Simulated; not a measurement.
Born–Oppenheimer molecular dynamics of CH9AlFNSi (14 atoms, charge 0, multiplicity 1). It starts from a rough guess of a transition structure, not a stationary point.

Computed with UKS PBE0-D4/STO-3G.

| Item | Value |
| --- | --- |
| ensemble | NVE (velocity Verlet) |
| time step | 0.5 fs |
| steps asked | 150 |
| starting velocities drawn for | 100 K |
| seed | 318833 |

First frame:

```xyz
14
Properties=species:S:1:pos:R:3
Al -0.764 -0.282 -0.431
Si 1.088 -0.730 1.496
C -0.060 -0.415 -2.285
F -2.175 -0.993 0.062
H -0.100 0.674 1.131
N -0.904 1.654 0.683
H 2.418 -0.211 1.122
H 1.051 -0.513 2.957
H 1.259 -2.189 1.401
H -0.591 -1.175 -2.867
H -0.148 0.525 -2.840
H 1.001 -0.683 -2.296
H -0.396 2.518 0.554
H -1.680 1.821 1.314
```

(1) How far do the bonds stretch over the last three quarters of this one trajectory? (Pairs bonded in most of those frames.)

## Answers

(1) 
| bond | mean (Å) | spread (Å) | shortest | longest |
| --- | --- | --- | --- | --- |
| Al1–Si2 | 2.337 | 0.245 | 2.01 | 2.73 |
| Al1–C3 | 1.936 | 0.091 | 1.84 | 2.13 |
| Al1–F4 | 1.652 | 0.041 | 1.58 | 1.72 |
| Al1–N6 | 2.033 | 0.056 | 1.94 | 2.10 |
| Si2–H7 | 1.451 | 0.022 | 1.42 | 1.49 |
| Si2–H8 | 1.456 | 0.017 | 1.43 | 1.48 |
| Si2–H9 | 1.449 | 0.042 | 1.38 | 1.52 |
| C3–H10 | 1.096 | 0.009 | 1.08 | 1.11 |
| C3–H11 | 1.097 | 0.010 | 1.08 | 1.11 |
| C3–H12 | 1.095 | 0.010 | 1.08 | 1.12 |
| H5–N6 | 1.066 | 0.061 | 0.94 | 1.21 |
| N6–H13 | 1.063 | 0.069 | 0.95 | 1.17 |
| N6–H14 | 1.063 | 0.061 | 0.97 | 1.16 |

Mean temperature of the second half: 989 K. The conserved energy stayed within 1.1 meV per atom of its start (net change -0.62 meV per atom), so the integration is sound. The kinetic energy rose, since the run started high on the potential surface and went downhill. A run of 0.075 ps of so small a system gives no equilibrium averages. The orbitals were unrestricted but ended closed-shell. Limits of this set-up: minimal basis.

The run took 6.8 min on 1 thread of Intel(R) Xeon(R) 6975P-C (Granite Rapids) (shared host), peak memory 0.17 GiB.
